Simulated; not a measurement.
Consider the redistribution: `[CH3][Zn][TeH]` + `NPS[SiH3]` → `[CH3][Zn][S][SiH3]` + `NP[TeH]`.

Gas-phase electronic energies from the program, PBE0-D4/def2-TZVP geometries. CCSD(T)/CBS adds triple-zeta CCSD(T) − MP2 to the extrapolated MP2 energy (def2 sets, frozen cores). Functionals use def2-TZVPP. B3LYP here is the variant with VWN-RPA as its local correlation; programs differ in this. def2 core potentials past Kr. For Te outer-core shells are correlated without core-valence functions, which leaves a few kJ/mol of doubt a bond. Scalar relativity is left out up to krypton. One conformer a species, not always the lowest.

`[CH3][Zn][TeH]`:

```xyz
7

C    -0.267   -1.282    0.484
Zn    0.011    0.381   -0.483
Te    0.367    2.512   -1.726
H     0.406   -2.058    0.114
H    -0.074   -1.136    1.549
H    -1.297   -1.627    0.364
H     0.855    3.211   -0.302
```

`NPS[SiH3]`:

Cartesian coordinates in Å:
```
N 2.049 0.668 -0.469
P 0.467 1.242 -0.387
S -0.838 -0.306 -1.116
Si -1.589 -0.869 0.798
H 2.386 0.235 0.377
H 2.362 0.170 -1.290
H 0.465 1.915 -1.633
H -2.398 0.219 1.404
H -2.434 -2.072 0.593
H -0.471 -1.202 1.721
```

`[CH3][Zn][S][SiH3]`:

Cartesian coordinates in Å:
```
C 0.960 0.320 -2.289
Zn -0.188 -0.426 -0.925
S -1.501 -1.301 0.575
Si -0.824 -0.195 2.259
H 1.965 0.483 -1.893
H 0.567 1.276 -2.640
H 1.032 -0.359 -3.141
H -1.053 1.267 2.100
H 0.629 -0.394 2.514
H -1.587 -0.672 3.440
```

`NP[TeH]`:

Cartesian coordinates in Å:
```
N -0.655 -1.143 -0.237
P 0.610 -0.236 -0.902
Te 0.350 2.167 -0.251
H -1.469 -1.211 -0.829
H -0.918 -1.002 0.727
H 1.563 -0.502 0.109
H 0.519 1.928 1.384
```

**Question.** Is it downhill or uphill in electronic energy at CCSD(T)/CBS, and by how much? (Estimate.)

**Answer.** The program gave: Uphill: ΔE = +8.5 kJ/mol.

**Question.** What do these levels give: PBE-D4, revPBE-D4, PBE0-D4, B3LYP-D4, ωB97X-V, B2PLYP, PBE-QIDH, r2SCANh, BHLYP, MP2/def2-SVP, CCSD(T)/def2-TZVPP, CCSD/CBS(def2)? (Estimate.)

**Answer.** The calculation gave: PBE-D4 5.8, revPBE-D4 6.1, PBE0-D4 8.7, B3LYP-D4 7.1, ωB97X-V 9.5, B2PLYP 7.4, PBE-QIDH 9.9, r2SCANh 6.2, BHLYP 10.2, MP2/def2-SVP 9.1, CCSD(T)/def2-TZVPP 6.7, CCSD/CBS(def2) 9.5 kJ/mol.

Largest T1 diagnostic among the species: 0.013.

From r2SCAN to r2SCAN0 (25 % exact exchange), in def2-TZVPP and without D4, ΔE moves by +3.6 kJ/mol. In def2-TZVPP, CCSD(T) changes the Hartree–Fock value by −7.4 kJ/mol (the triples alone add −1.0 kJ/mol) and MP2 changes it by −6.1 kJ/mol.

Wall-clock times of runs on species here (7 to 10 atoms): revPBE-D4/def2-TZVPP single point (4 runs), 1.2 to 3.2 s each on 2 to 4 threads; PBE0-D4/def2-TZVPP single point (4 runs), 1.8 to 4.7 s each on 2 to 4 threads; CCSD(T)/def2-SVP single point (2 runs), 3.1 to 4.2 s each on 2 threads; wB97X-V/def2-TZVPP single point (4 runs), 4.9 to 12 s each on 2 to 4 threads; PBE0-D4/def2-TZVP relaxation (4 runs), 11 to 74 s each on 2 to 4 threads; CCSD(T)/def2-TZVPP single point (2 runs), 76 s to 4.5 min each on 2 threads. They ran on various Arm Neoverse and Intel Xeon processors. The hosts were shared, and the program was a development build.
